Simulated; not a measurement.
Species: Np54+. Configuration: [Kr] 4d3.

Calculated with a radial shooting solver on a logarithmic mesh with Libxc functionals: scalar-relativistic Kohn-Sham, PBE, spin-unpolarised, spherical densities, point nucleus.

Energy parts (eV):
part                       energy
total                  -722825.49
kinetic                 865946.96
electron-nucleus      -1716185.39
Hartree                 137263.97
exchange-correlation     -9851.03

Orbitals (lengths in bohr, moments of r in powers of bohr):
orbital,occ.,eigenvalue (eV),<r^2>,<1/r>
1s,2,-122141.5,0.0002533,125.5
2s,2,-25290.63,0.003775,29.59
2p,6,-21417.71,0.003398,24.50
3s,2,-8481.161,0.02366,11.02
3p,6,-7400.824,0.02528,9.607
3d,10,-6511.479,0.02085,8.898
4s,2,-3938.529,0.09424,5.276
4p,6,-3543.268,0.1045,4.738
4d,3,-3190.116,0.1039,4.410

The highest occupied level is 4d at -3190.1 eV. Summed over all electrons, <r^2> = 1.563 bohr^2, which gives a Langevin (diamagnetic) susceptibility term of -1.24 x 10^-6 cm^3/mol. The density falls to 0.001 e/bohr^3 at r = 0.82 bohr. For comparison, the ionisation energy in NIST's Atomic Spectra Database is 3255 eV (theoretical). In exact Kohn-Sham theory the highest level is minus the ionisation energy; the functional's error, spin-orbit coupling or QED terms that a run lacks, the filling of open shells and the uncertainty of a tabulated value can all part the two.

Beside tabulated values, note that spin-unpolarised runs miss the spin-polarisation part of the exchange energy of open shells, and scalar-relativistic runs lack spin-orbit coupling.

Time and hardware: the calculation behind this took 0.1 s of wall time on one thread (processor not recorded).
